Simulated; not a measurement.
Computed with an electronic-structure code on PBE0-D4/def2-TZVP structures; ΔE is electronic, products minus reactants. CCSD(T)/CBS is the MP2 limit (def2-TZVPP, def2-QZVPP) plus CCSD(T) − MP2 in def2-TZVPP, frozen cores. This one scheme is used for every species. DFT in def2-TZVPP.

Reaction (hydrogenolysis of a C–F bond): `FC1=C[SiH2]N1` + H₂ → `C1=C[SiH2]N1` + H–F

CCSD(T)/CBS gives -17.3 kcal/mol.

Question: Another level gave -15.1 kcal/mol. Which?
A. r2SCAN-D4/def2-TZVPP
B. SCS-MP2/def2-TZVPP
C. RPA@PBE/def2-TZVPP
D. PBE0/def2-TZVPP

Answer: C. RPA@PBE/def2-TZVPP -15.1, r2SCAN-D4 -11.4, SCS-MP2/def2-TZVPP -16.5, PBE0 -14.1 kcal/mol.

Largest T1 diagnostic among the species: 0.013.

At CCSD(T), def2-SVP lies +4.7 kcal/mol from the extrapolated value and def2-TZVPP +1.2 kcal/mol. Leaving LDA and LC-ωPBE aside and taking each functional with its dispersion term where it has one, the values, not all of them listed here, spread over 4.1 kcal/mol, from PBE-QIDH to r2SCAN-D4. LDA lies +1.7 kcal/mol from PBE without D4.

CCSD(T)/CBS has its own doubt, a few kJ/mol and more with outer-core shells, so smaller differences from it don't rank the levels.

Wall-clock times of runs on species here (2 to 9 atoms): CCSD(T)/def2-QZVPP single point (2 runs), 0.15 to 0.75 s each; PBE0-D4/def2-TZVP vibrational analysis (4 runs), 0.15 s to 3.4 min each. They ran on 2 threads of Arm Neoverse N1 or Arm Neoverse V1 (where recorded). Some hosts were shared, so the times are rough. The program was a development build.
